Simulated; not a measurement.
Calculated with an electronic-structure code (gas phase, PBE0-D4/def2-TZVP geometries, no zero-point term in ΔE). CCSD(T)/CBS is the MP2 limit (def2-TZVPP, def2-QZVPP) plus CCSD(T) − MP2 in def2-TZVPP, frozen cores. This one scheme is used for every species. DFT in def2-TZVPP. Each species was taken in one conformer, which may not be the lowest.

Reaction (redistribution): `N[SiH2][Al]([OH])[Cl]` + `CB(Cl)Cl` → `[OH][Al]([Cl])[SiH2]Cl` + `CB(N)Cl`

`N[SiH2][Al]([OH])[Cl]`:

Z-matrix (Å, degrees):
```
Si
Al 1 2.456
N 1 1.731 2 115.3
H 1 1.490 2 109.0 3 -121.0
H 1 1.490 2 108.8 3 121.1
Cl 2 2.116 1 119.6 3 -1.4
O 2 1.691 1 122.6 3 178.6
H 3 1.009 1 118.0 2 66.2
H 3 1.009 1 117.9 2 -68.8
H 7 0.956 2 124.3 1 179.9
```

`CB(Cl)Cl`:

Cartesian coordinates in Å:
```
C 0.665 0.360 0.049
B -0.718 -0.340 -0.028
Cl -1.786 -0.090 -1.392
Cl -1.244 -1.448 1.222
H 1.397 -0.293 -0.443
H 0.681 1.312 -0.484
H 1.006 0.499 1.076
```

`[OH][Al]([Cl])[SiH2]Cl`:

```xyz
8

O    -1.931   -0.991    0.638
Al   -0.944    0.284    0.149
Cl   -1.731    2.212   -0.085
Si    1.410   -0.202   -0.269
Cl    2.367    1.532   -0.859
H    -2.866   -0.922    0.830
H     1.592   -1.206   -1.350
H     2.103   -0.707    0.945
```

`CB(N)Cl`:

```xyz
9

C     0.366    1.138    0.059
B     0.162   -0.367   -0.309
N    -0.754   -1.202    0.319
Cl    1.152   -1.084   -1.611
H     1.402    1.320    0.359
H    -0.288    1.477    0.867
H     0.186    1.772   -0.814
H    -0.873   -2.169    0.070
H    -1.352   -0.884    1.061
```

| level | ΔE (eV) |
| --- | --- |
| ωB97X-V | -1.02 |
| B2PLYP | -1.01 |
| r2SCAN | -1.00 |
| SCS-MP2/def2-QZVPP | -1.01 |

(1) What does CCSD(T)/CBS give? (Estimate.)

Largest T1 diagnostic among the species: 0.012.

## Answers

(1) The program gave: -1.02 eV. The listed levels differ from it by 0.00, 0.01, 0.02, 0.01 eV.

From PBE to PBE0 (25 % exact exchange), in def2-TZVPP and without D4, ΔE moves by −0.04 eV. In def2-TZVPP, CCSD(T) changes the Hartree–Fock value by +0.10 eV (the triples alone add +0.02 eV) and MP2 changes it by +0.10 eV.

CCSD(T)/CBS has its own doubt, a few kJ/mol and more with outer-core shells, so smaller differences from it don't rank the levels.

Wall times of runs on species here (7 to 10 atoms): PBE0-D4/def2-TZVPP single point (4 runs), 1.6 to 5.5 s each on 2 to 4 threads; MP2/def2-QZVPP single point (3 runs), 11 to 34 s each on 4 threads; CCSD(T)/def2-TZVPP single point (4 runs), 10 s to 4 min each on 2 to 4 threads, plus one NVIDIA H100 GPU for one of the runs; PBE0-D4/def2-TZVP vibrational analysis (3 runs), 52 to 95 s each on 2 to 4 threads. They ran on various AMD EPYC and Arm Neoverse processors (where recorded). Some hosts and some GPUs were shared, so the times are rough. The program was a development build.
